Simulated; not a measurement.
# Energy profile

The step: CH₇AlN₂O ([CH3][NH][Al]([NH2])[OH]) → AlNH₂O ([NH][Al][OH]) + CH₅N ([CH3][NH2]) (still joined by a long Al–N bond); bonds formed: N2–H5; bonds broken: N4–H5; bonds weakened to dative contacts: Al1–N2 (atoms numbered as in the saddle structure below).

Al1  (-0.847, 1.045, 0.256)
N2  (0.683, -0.007, -0.307)
C3  (0.885, -1.395, 0.094)
N4  (-1.372, 0.831, -1.346)
H5  (-0.076, 0.150, -1.230)
O6  (-1.051, 1.633, 1.828)
H7  (1.566, 0.461, -0.466)
H8  (1.302, -1.477, 1.102)
H9  (1.549, -1.921, -0.597)
H10  (-0.079, -1.909, 0.083)
H11  (-2.131, 1.060, -1.962)
H12  (-0.429, 1.527, 2.544)
(Å)

Electronic energies by CCSD(T) at an estimated basis limit (MP2 extrapolated from triple and quadruple zeta, plus CCSD(T) − MP2 in triple zeta), on PBE0-D4/def2-TZVP structures; CH$_{7}$AlN$_{2}$O, closed shell; no counterpoise correction. Program: an electronic-structure code. Basis: def2-TZVPP and def2-QZVPP. Cores are frozen in the correlated methods. Extrapolation: Hartree–Fock as exp(−7.88 √X), correlation as X^−2.97.

Give the profile in eV, counted from the start structure. (To be estimated.)

The calculation gives:
| point | eV |
| --- | --- |
| start structure | 0.000 |
| saddle | 2.515 |
| end structure | 2.241 |
| separated: AlNH$_{2}$O (linked as [NH][Al][OH]; Al1, N4, O6, H11, H12; singlet) + CH$_{5}$N (linked as [CH3][NH2]; N2, C3, H5, H7, H8, H9, H10; singlet) | 3.824 |

No T1 diagnostic of these runs exceeds 0.021. The restricted Hartree–Fock reference is unstable towards an unrestricted one at one or more of these structures.

For scale, one of the runs: CCSD(T)/def2-TZVPP, 264 basis functions, launched by `dft run in.yaml --threads 8 --pin off --events-out ev --progress --plain --max-ram 19148MiB`. The run took 24 s on 8 CPU threads of an Intel Xeon 6975P-C (shared host), with 7.1 GiB of host memory at its peak.
